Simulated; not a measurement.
The numbers below are computed, except where a source is named.
The protactinium ion Pa+, 90 electrons, occupied as [Rn] 5f2 7s2. Level of theory: scalar-relativistic Kohn-Sham, PBE, spin-polarised, spherical densities, finite nucleus; open shells are filled with parallel spins first (spin-orbit coupling, left out, can overturn this in heavy ions); Fermi nuclear charge, rms radius 5.6995 fm (a radial shooting solver on a logarithmic mesh with Libxc functionals).

Normalised radial functions P(r) = r R(r), r in bohr:

| r | 6s down | 6p up | 7s up |
|---|---|---|---|
| 0.001949 | 0.0934 | 0.0059 | 0.0351 |
| 0.002684 | 0.1085 | 0.0098 | 0.0408 |
| 0.003697 | 0.1211 | 0.0161 | 0.0455 |
| 0.00505 | 0.1271 | 0.0259 | 0.0478 |
| 0.006955 | 0.1208 | 0.0412 | 0.0454 |
| 0.009578 | 0.0944 | 0.0636 | 0.0355 |
| 0.01309 | 0.0426 | 0.0928 | 0.0160 |
| 0.01802 | -0.0373 | 0.1273 | -0.0140 |
| 0.02462 | -0.1262 | 0.1549 | -0.0475 |
| 0.0339 | -0.1876 | 0.1553 | -0.0706 |
| 0.04669 | -0.1577 | 0.0980 | -0.0592 |
| 0.06378 | -0.0060 | -0.0258 | -0.0021 |
| 0.08784 | 0.2025 | -0.1738 | 0.0763 |
| 0.121 | 0.2539 | -0.2119 | 0.0952 |
| 0.1653 | 0.0015 | -0.0344 | -0.0002 |
| 0.2276 | -0.3388 | 0.2478 | -0.1276 |
| 0.3109 | -0.2524 | 0.2702 | -0.0921 |
| 0.4282 | 0.2944 | -0.1137 | 0.1149 |
| 0.5896 | 0.5316 | -0.4599 | 0.1914 |
| 0.8055 | -0.0283 | -0.2289 | -0.0400 |
| 1.109 | -0.8012 | 0.4371 | -0.2997 |
| 1.515 | -0.9600 | 0.8577 | -0.1956 |
| 2.087 | -0.5729 | 0.7444 | 0.2289 |
| 2.874 | -0.1851 | 0.3709 | 0.5698 |
| 3.926 | -0.0323 | 0.1119 | 0.5714 |
| 5.407 | -0.0023 | 0.0170 | 0.3233 |
| 7.446 | -0.0001 | 0.0011 | 0.1007 |
| 10.17 | 0.0000 | 0.0000 | 0.0156 |

6s down: eigenvalue -52.251 eV, 5 radial nodes at r = 0.0157, 0.0644, 0.165, 0.365, 0.797 bohr, <r> = 1.51 bohr, 90 % of the charge inside 2.14 bohr. 6p up: eigenvalue -29.979 eV, 4 radial nodes at r = 0.0604, 0.172, 0.397, 0.906 bohr, <r> = 1.84 bohr, 90 % of the charge inside 2.65 bohr. 7s up: eigenvalue -9.831 eV, 6 radial nodes at r = 0.0157, 0.0643, 0.165, 0.363, 0.774, 1.78 bohr, <r> = 3.74 bohr, 90 % of the charge inside 5.35 bohr.

The calculation behind this needed 0.36 s on one thread (processor not recorded).
